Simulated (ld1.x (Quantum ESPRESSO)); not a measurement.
## Logarithmic derivatives: Tm (Z = 69), TM

| Item | Value |
| --- | --- |
| Element | thulium |
| Generator | ld1.x (Quantum ESPRESSO) 7.5 |
| Type | norm-conserving Troullier–Martins (Kleinman–Bylander form) |
| Functional | LDA (PZ) |
| Relativity | scalar-relativistic |
| Frozen core | [Kr] 4d10 5s2 |
| Valence charge | 21 |
| Reference configuration | 4f12 5p6 5d1 6s2 6p0 |
| Partial waves | 5p (bound): rc 2.40 bohr; 5d (bound): rc 2.15 bohr; 4f (bound): rc 1.30 bohr; 6s (bound): rc 3.10 bohr |
| Local potential | the s channel |
| Core correction | none |

The phase is arctan(r·u′/u) with u = r·R(r), unwrapped; energies in Ry, scanned from -4 to 5 Ry. A pole is an energy at which the radial function vanishes at the test radius. The pseudo phase is shifted by a multiple of π to meet the all-electron one at the reference energy, and phase errors are pseudo minus all-electron; the curves can meet again beyond the range given. Levels narrower than the energy grid can be missing from the lists of poles.

```
channel  radius (bohr)  reference energy (Ry)  poles, all-electron  poles, pseudo  unbroken range about the reference energy with phases within 0.05 rad  phase error 1 Ry above the reference energy (rad)
      s           3.35                  -0.34                 0.97     0.89, 4.22                                                              below 1.6                                             -0.012
      p           3.35                  -2.24          -2.21, 2.03    -2.21, 3.00                                                             below -0.6                                             +0.012
      d           3.35                  -0.16           0.23, 3.99           0.25                                                              below 1.0                                             +0.033
      f           3.35                  -0.72          -0.70, 2.58    -0.70, 3.89                                                              below 0.3                                             +0.046
```

Phases in the s channel:

```json
{"E (Ry)": "-4.00", "all-electron": "1.412", "pseudo": "1.406"}
{"E (Ry)": "-3.76", "all-electron": "1.403", "pseudo": "1.399"}
{"E (Ry)": "-3.52", "all-electron": "1.395", "pseudo": "1.392"}
{"E (Ry)": "-3.28", "all-electron": "1.386", "pseudo": "1.384"}
{"E (Ry)": "-3.04", "all-electron": "1.376", "pseudo": "1.374"}
{"E (Ry)": "-2.80", "all-electron": "1.365", "pseudo": "1.363"}
{"E (Ry)": "-2.56", "all-electron": "1.352", "pseudo": "1.349"}
{"E (Ry)": "-2.32", "all-electron": "1.336", "pseudo": "1.333"}
{"E (Ry)": "-2.08", "all-electron": "1.316", "pseudo": "1.313"}
{"E (Ry)": "-1.84", "all-electron": "1.290", "pseudo": "1.287"}
{"E (Ry)": "-1.60", "all-electron": "1.255", "pseudo": "1.252"}
{"E (Ry)": "-1.36", "all-electron": "1.205", "pseudo": "1.202"}
{"E (Ry)": "-1.12", "all-electron": "1.128", "pseudo": "1.124"}
{"E (Ry)": "-0.88", "all-electron": "0.990", "pseudo": "0.986"}
{"E (Ry)": "-0.64", "all-electron": "0.691", "pseudo": "0.688"}
{"E (Ry)": "-0.40", "all-electron": "-0.036", "pseudo": "-0.037"}
{"E (Ry)": "-0.16", "all-electron": "-0.863", "pseudo": "-0.865"}
{"E (Ry)": "0.08", "all-electron": "-1.226", "pseudo": "-1.231"}
{"E (Ry)": "0.32", "all-electron": "-1.388", "pseudo": "-1.395"}
{"E (Ry)": "0.56", "all-electron": "-1.478", "pseudo": "-1.488"}
{"E (Ry)": "0.80", "all-electron": "-1.538", "pseudo": "-1.552"}
{"E (Ry)": "1.04", "all-electron": "-1.583", "pseudo": "-1.602"}
{"E (Ry)": "1.28", "all-electron": "-1.620", "pseudo": "-1.647"}
{"E (Ry)": "1.52", "all-electron": "-1.654", "pseudo": "-1.694"}
{"E (Ry)": "1.76", "all-electron": "-1.688", "pseudo": "-1.752"}
{"E (Ry)": "2.00", "all-electron": "-1.726", "pseudo": "-1.835"}
{"E (Ry)": "2.24", "all-electron": "-1.770", "pseudo": "-1.991"}
{"E (Ry)": "2.48", "all-electron": "-1.829", "pseudo": "-2.420"}
{"E (Ry)": "2.72", "all-electron": "-1.917", "pseudo": "-3.631"}
{"E (Ry)": "2.96", "all-electron": "-2.067", "pseudo": "-4.277"}
{"E (Ry)": "3.20", "all-electron": "-2.381", "pseudo": "-4.478"}
{"E (Ry)": "3.44", "all-electron": "-3.090", "pseudo": "-4.573"}
{"E (Ry)": "3.68", "all-electron": "-3.865", "pseudo": "-4.630"}
{"E (Ry)": "3.92", "all-electron": "-4.225", "pseudo": "-4.672"}
{"E (Ry)": "4.16", "all-electron": "-4.389", "pseudo": "-4.705"}
{"E (Ry)": "4.40", "all-electron": "-4.481", "pseudo": "-4.735"}
{"E (Ry)": "4.64", "all-electron": "-4.539", "pseudo": "-4.764"}
{"E (Ry)": "4.88", "all-electron": "-4.580", "pseudo": "-4.797"}
```

The run behind this needed 4 s on one thread (processor not recorded).
